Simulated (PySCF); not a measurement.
**Simulated characterisation data**

Single conformer, equivalent nuclei averaged, in vacuum, relativity neglected. Geometry: GFN2-xTB; PBE0/pcSseg-1 with gauge-including orbitals; PySCF 2.14.

Referencing at the same level of theory: TMS for ¹H, ¹³C. Splittings of carbon signals by F and P are missing where no couplings were computed. Where no couplings were computed, multiplicities follow the n + 1 count of equivalent neighbours, and m marks all less simple cases (inequivalent or close neighbours, rings, F or P nearby). Shifts are as computed. Against solution values, carbons near 30 ppm lie about +3 ppm off and those near 130 ppm about +5 ppm. Of 1211 compounds with measured shifts, 218 miss one by over three times the rms of a fit or turn the order of signals round; such compounds aren't used in these exercises.

Compound 1 (C₇H₅O₂P). ¹H NMR (600 MHz, computed): δ 10.04 (m, 1H), 3.99 (s, 1H), 3.00 (m, 3H). ¹³C{¹H} NMR (computed): δ 212.0, 179.7, 166.3, 144.4, 108.2, 80.6, 22.0. Structure: `InChI=1S/C7H5O2P/c1-3-7-6(4-8)9-5(2)10-7/h1,4H,2H3`.

Compound 2 (C₆H₉N₃). ¹H NMR (600 MHz, computed): δ 7.09 (s, 1H), 3.00 (q, 2H), 2.88 (s, 3H), 1.37 (t, 3H). ¹³C{¹H} NMR (computed): δ 167.6 (C), 161.9 (C), 121.5 (CH), 35.0 (CH2), 24.4 (CH3), 19.8 (CH3). Structure: `InChI=1S/C6H9N3/c1-3-6-4-5(2)7-9-8-6/h4H,3H2,1-2H3`.

Time and hardware: of two timed runs behind this (PBE0/pcSseg-1 NMR shielding; inputs of 15 to 18 atoms), the shorter took 41 s of wall time and the longer 83 s, on one thread (processor not recorded).
